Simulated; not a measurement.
Reactions of C$_{3}$H$_{8}$Si (`CC(C)[SiH]`).

Gas-phase electronic energies from the program, PBE0-D4/def2-TZVP geometries. CCSD(T)/CBS adds triple-zeta CCSD(T) − MP2 to the extrapolated MP2 energy (def2 sets, frozen cores). This one scheme is used for every species. DFT in def2-TZVPP. Elements past krypton have def2 core potentials. For Br, In outer-core shells are correlated without core-valence functions, which leaves a few kJ/mol of doubt a bond. Scalar relativity is left out up to krypton. Each species was taken in one conformer, which may not be the lowest.

```json
{"reaction": "`CC(C)[SiH]` + HBr → `[SiH]Br` + propane", "CCSD(T)/CBS(def2) (kJ/mol)": "-149"}
{"reaction": "`CC(C)[SiH]` + CH₃SH → `CS[SiH]` + propane", "CCSD(T)/CBS(def2) (kJ/mol)": "-149"}
{"reaction": "`CC(C)[SiH]` + `CO[SiH2]N` → `CN[SiH2]OC` + `CC[SiH]`", "CCSD(T)/CBS(def2) (kJ/mol)": "38"}
{"reaction": "`CC(C)[SiH]` + `CC(C)O[SiH2]Cl` → `CC(C)O[SiH]` + `CC(C)[SiH2]Cl`", "CCSD(T)/CBS(def2) (kJ/mol)": "-48"}
{"reaction": "`CC(C)[SiH]` + `[SH][InH2]` → `C[S][InH2]` + `CC[SiH]`", "CCSD(T)/CBS(def2) (kJ/mol)": "?"}
{"reaction": "`CC(C)[SiH]` + `O[Si]1(Cl)CO1` → `CO[Si]1(Cl)CO1` + `CC[SiH]`", "CCSD(T)/CBS(def2) (kJ/mol)": "53"}
{"reaction": "`CC(C)[SiH]` + `N[SiH]([SiH3])S` → `CS[SiH](N)[SiH3]` + `CC[SiH]`", "CCSD(T)/CBS(def2) (kJ/mol)": "6"}
{"reaction": "`CC(C)[SiH]` + HCl → `CC(C)Cl` + `[SiH2]`", "CCSD(T)/CBS(def2) (kJ/mol)": "?"}
{"reaction": "`CC(C)[SiH]` + `[NH2][Al]([F])[F]` → `CC(C)[NH][Al]([F])[F]` + `[SiH2]`", "CCSD(T)/CBS(def2) (kJ/mol)": "?"}
```

Problem. Fill in the missing values. (Estimate.)

Solution. The program gave: `CC(C)[SiH]` + `[SH][InH2]` → `C[S][InH2]` + `CC[SiH]`: +17.8 kJ/mol; `CC(C)[SiH]` + HCl → `CC(C)Cl` + `[SiH2]`: +31.8 kJ/mol; `CC(C)[SiH]` + `[NH2][Al]([F])[F]` → `CC(C)[NH][Al]([F])[F]` + `[SiH2]`: +53.9 kJ/mol.

Largest T1 diagnostic: 0.016, for `CS[SiH]`.

Wall times of runs on species here (2 to 15 atoms): PBE0-D4/def2-TZVPP single point (23 runs), 0.2 to 9.5 s each on 2 to 4 threads, plus one NVIDIA H100 GPU for 4 of the runs; PBE0-D4/def2-TZVP vibrational analysis (17 runs), 0.9 s to 3.9 min each on 2 to 4 threads. They ran on various AMD EPYC, Arm Neoverse and Intel Xeon processors (where recorded). Some hosts and some GPUs were shared, and the program was a development build.
